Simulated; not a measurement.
The structure below was handed to an optimiser as a first guess. S4Si, start arrangement: linear chain, atoms in the order S-Si-S-S-S.

```xyz
5

S      0.0000     0.0000    -4.4254
Si     0.0000     0.0000    -2.2127
S      0.0000     0.0000     0.0000
S      0.0000     0.0000     2.2127
S      0.0000     0.0000     4.4254
```
Charge 0, spin multiplicity 1.

The numbers are results of PBE0-D3(BJ)/def2-TZVP, restricted, not measurements.

After 10 energy evaluations the energy has fallen by 304.3 kJ/mol and it ends as a complex of S2Si + S2 (closest contact S3···S4 3.6 Å). Against the start: No longer counted as bonds: S3–S4 (2.21 → 3.63 Å). The end point (C∞v): not converged to a minimum (a soft mode at 27i cm⁻¹ is left).

Final geometry:
```xyz
5

S      0.0000     0.0000    -4.5150
Si     0.0000     0.0000    -2.5976
S      0.0000     0.0000    -0.6796
S      0.0000     0.0000     2.9516
S      0.0000     0.0000     4.8407
```

Another start of this set ends 268.2 kJ/mol lower at this level (planar, 5 bonds (1 S with 1 neighbour, 3 S with 2 neighbours, 1 Si with 3 neighbours); C2v). The multiplicity was held at 1; other spin states were not compared, and one may lie lower. Distances between the pieces and their soft modes are only loosely converged. Bonds are judged by distance (1.2 times the sum of covalent radii, 1.32 for bridging hydrogen, 1.5 where pieces are held stiffly; atoms across a flat four-ring of two O, N, S or halogen bridges, and doubly bridged s-block atoms, are not joined).
